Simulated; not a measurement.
The numbers below are computed, except where a source is named.
Question: The californium ion Cf86+, 12 electrons, occupied as [Ne] 3s2. Code: a radial shooting solver on a logarithmic mesh with Libxc functionals. Model: Dirac Kohn-Sham, BLYP, spin-unpolarised, spherical densities, finite nucleus; Fermi nuclear charge, rms radius 5.84 fm (estimated from 0.836 A^(1/3) + 0.57 fm). Some entries of the table are withheld. Estimate them.

orbital  occ.  eigenvalue (hartree)  <r^2> (bohr^2)  r(max) (bohr)
1s1/2       2                   (1)             (2)       0.007210
2s1/2       2             -1267.234        0.003098        0.04370
2p1/2       2                   (3)             (4)        0.03050
2p3/2       4                   (5)             (6)        0.04007
3s1/2       2             -516.4014         0.01781         0.1190

Answer: 
(1) 1s1/2 eigenvalue (hartree): -5300.280
(2) 1s1/2 <r^2> (bohr^2): 0.0002178
(3) 2p1/2 eigenvalue (hartree): -1241.673
(4) 2p1/2 <r^2> (bohr^2): 0.002090
(5) 2p3/2 eigenvalue (hartree): -1042.657
(6) 2p3/2 <r^2> (bohr^2): 0.003182

Run time: the run behind this needed 0.04 s (wall time) on one thread (processor not recorded).
